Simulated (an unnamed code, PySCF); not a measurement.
Reaction R1 + 2 R2 + R3 + 3 R4 → 6 P1 + P2, each structure at its B3LYP-D3(BJ)/def2-SVP stationary point, reached from a drawn start (curvature not checked).
R1, CH4 (SMILES C) (charge 0, multiplicity 1):
```xyz
5

C      0.00000     0.00000     0.00000
H      0.63466     0.63466     0.63466
H     -0.63466    -0.63466     0.63466
H      0.63466    -0.63466    -0.63466
H     -0.63466     0.63466    -0.63466
```
P1: H2 (SMILES [H][H]), charge 0, multiplicity 1.
R2: H2O (SMILES O), charge 0, multiplicity 1.
R3, HCl (SMILES Cl) (charge 0, multiplicity 1):
```xyz
2

Cl     0.00000     0.00000     0.64477
H      0.00000     0.00000    -0.64477
```
R4, SiH4 (SMILES [SiH4]) (charge 0, multiplicity 1):
```xyz
5

Si     0.00000     0.00000     0.00000
H      0.86055     0.86055     0.86055
H     -0.86055    -0.86055     0.86055
H     -0.86055     0.86055    -0.86055
H      0.86055    -0.86055    -0.86055
```
P2: CH9ClO2Si3 (SMILES C[Si](Cl)(O[SiH3])O[SiH3]), charge 0, multiplicity 1.

P less R. No zero-point or thermal terms. One arrangement of each flexible species, with no search for the lowest.

Correlated levels freeze the cores. CBS: X⁻³ extrapolation of the correlation energy, Hartree–Fock from the larger set.

The values were computed with the unnamed code (Gaussian basis) for Hartree–Fock, density functionals and correlated methods; PySCF for the D3/D4 terms. No computed number here is a measurement.

Task: Predict the reaction energy from MP2/CBS(cc-pV(T+d)Z, cc-pV(Q+d)Z) + ΔCCSD(T)/cc-pV(D+d)Z.

Result: -4.13 eV

Task: Estimate the reaction energy that BLYP-D3(BJ)/def2-TZVPP returns for this input.

Result: -4.17 eV

Task: What is the computed reaction energy (HF/cc-pV(Q+d)Z)?

Result: -3.58 eV

The unnamed code is a quantum-chemistry and plane-wave program.
